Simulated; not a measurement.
Reactions of CH$_{7}$BGeS (`BS[CH2][GeH3]`).

Gas-phase electronic energies from the program, PBE0-D4/def2-TZVP geometries. CCSD(T)/CBS is the MP2 limit (def2-TZVPP, def2-QZVPP) plus CCSD(T) − MP2 in def2-TZVPP, frozen cores. This one scheme is used for every species. For Ge outer-core shells are correlated without core-valence functions, which leaves a few kJ/mol of doubt a bond. Scalar relativity is left out up to krypton. One conformer a species, not always the lowest. Close contacts that the SMILES don't draw, and that count in the energies: H···Al 2.02 Å in `B[NH][Al]([F])[SH]`.

(1) Order these by ΔE at CCSD(T)/CBS, lowest first. (An estimate is asked.)
A. `BS[CH2][GeH3]` + HCl → `Cl[CH2][GeH3]` + `BS`
B. `BS[CH2][GeH3]` + H₂ → `BSC` + GeH₄
C. `BS[CH2][GeH3]` + `[NH2][Al]([F])[SH]` → `B[NH][Al]([F])[SH]` + `S[CH2][GeH3]`
D. `BS[CH2][GeH3]` + `[OH][Ge]([F])([F])[F]` → `[F][Ge]([F])([F])[GeH3]` + `BSCO`

Largest T1 diagnostic: 0.015, for `BS`.

Answers

(1) B (-32.7 kJ/mol), C (-14.9 kJ/mol), A (+27.3 kJ/mol), D (+65.9 kJ/mol).

Wall-clock times of runs on species here: PBE0-D4/def2-TZVP vibrational analysis (12 runs), 0.15 s to 2.3 min each. They ran on 2 to 4 threads of various AMD EPYC, Arm Neoverse and Intel Xeon processors (where recorded). Some shared hosts; development build.
